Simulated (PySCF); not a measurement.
Cl₆W, charge +1, doublet, geometry from GFN2-xTB (such geometries of metal compounds can be far from the true shape) (the multiplicity is a formal guess) (core potentials on W); DF-M06/def2-SV(P) run with PySCF.

A correct input:

Input for PySCF:
```python
from pyscf import gto, scf, dft

mol = gto.M(
    atom='''
W    -0.095870   -0.052543    0.201437
Cl    1.910165    0.840705   -1.067075
Cl    0.869052    0.198377    2.145533
Cl   -0.295857    0.044036   -2.324800
Cl   -2.104466   -0.875460    0.450235
Cl   -0.801419    2.056836    0.102828
Cl    0.839843   -2.035778   -0.183563
''',
    basis='def2-sv(p)',
    ecp={'W': 'def2-sv(p)'},
    charge=1,
    spin=1,
    verbose=3,
)

mf = dft.UKS(mol)
mf.xc = 'm06'
mf = mf.density_fit(auxbasis='def2-universal-jkfit')
mf.kernel()
```

It converges to -2827.14163 Eh.

Edit:
```diff
 mf = dft.UKS(mol)
-mf.xc = 'm06'
+mf.func = 'm06'
 mf = mf.density_fit(auxbasis='def2-universal-jkfit')
```

Task: What does the program do after this edit?

Result: The functional was set on a name that is no attribute, so the default LDA ran. The run ends without an error, but with the wrong result: -2818.30667 Eh against -2827.14163 Eh for the correct input (8.83 Eh). Signs: functional in use LDA,VWN in place of m06; <S^2> 0.75 in place of 0.76.

Edit:
```diff
     atom='''
-W    -0.095870   -0.052543    0.201437
-Cl    1.910165    0.840705   -1.067075
-Cl    0.869052    0.198377    2.145533
-Cl   -0.295857    0.044036   -2.324800
-Cl   -2.104466   -0.875460    0.450235
-Cl   -0.801419    2.056836    0.102828
-Cl    0.839843   -2.035778   -0.183563
+W    -0.09587042   -0.05254295    0.20143651
+Cl    1.91016523    0.84070503   -1.06707541
+Cl    0.86905186    0.19837681    2.14553329
+Cl   -0.29585744    0.04403604   -2.32480006
+Cl   -2.10446551   -0.87546033    0.45023518
+Cl   -0.80141856    2.05683636    0.10282837
+Cl    0,83984273   -2.03577753   -0.18356266
 ''',
```

Task: Predict the outcome of the edited job.

Result: A coordinate of atom 7 has a decimal comma. The run doesn't converge: `SCF not converged.`.

Edit:
```diff
     atom='''
-W    -0.095870   -0.052543    0.201437
-Cl    1.910165    0.840705   -1.067075
-Cl    0.869052    0.198377    2.145533
-Cl   -0.295857    0.044036   -2.324800
-Cl   -2.104466   -0.875460    0.450235
-Cl   -0.801419    2.056836    0.102828
-Cl    0.839843   -2.035778   -0.183563
+W    -0.18116884   -0.09929179    0.38065984
+Cl    3.60968914    1.58870226   -2.01648028
+Cl    1.64227000    0.37487784    4.05447031
+Cl   -0.55908953    0.08321606   -4.39323541
+Cl   -3.97686345   -1.65438026    0.85082118
+Cl   -1.51446159    3.88685740    0.19431746
+Cl    1.58707275   -3.84706198   -0.34688315
 ''',
```

Task: What happens when this is run?

Result: Coordinates in bohr were typed where the program reads ångström. The run doesn't converge: `SCF not converged.`.
